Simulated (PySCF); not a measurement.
PySCF was given this input:
```python
from pyscf import gto, scf, dft

mol = gto.M(
    atom='''
C     1.313529    0.256226   -0.021927
C     0.025909    0.374083   -0.010223
H     1.837879   -0.703925   -0.002493
H     2.167641    1.370500   -0.061327
C    -1.206401   -0.398851    0.024477
H    -1.008352   -1.478408    0.050837
H    -1.788968   -0.136455    0.908191
H    -1.809314   -0.183320   -0.858262
''',
    basis='def2-sv(p)',
    charge=0,
    spin=1,
    verbose=4,
)

mf = dft.UKS(mol)
mf.xc = 'pbe'
mf.kernel()
mf.analyze()
```

Question: What does this run give for the nuclear repulsion energy, dipole moment, <S^2>, HOMO energy?

Answer: 
The nuclear repulsion energy comes out as 63.2792 Eh and the dipole moment is 1.16 D. The <S^2> is 0.759 and the HOMO energy is -4.69 eV.

The molecule is the 1-methylvinyl radical (CH2=C–CH3) with one C–H bond of its CH2 group (atoms 1 and 4) stretched to 1.3 times its length, so these aren't the values of the relaxed radical. They belong to the state on which the SCF converged, which isn't shown to be the lowest.
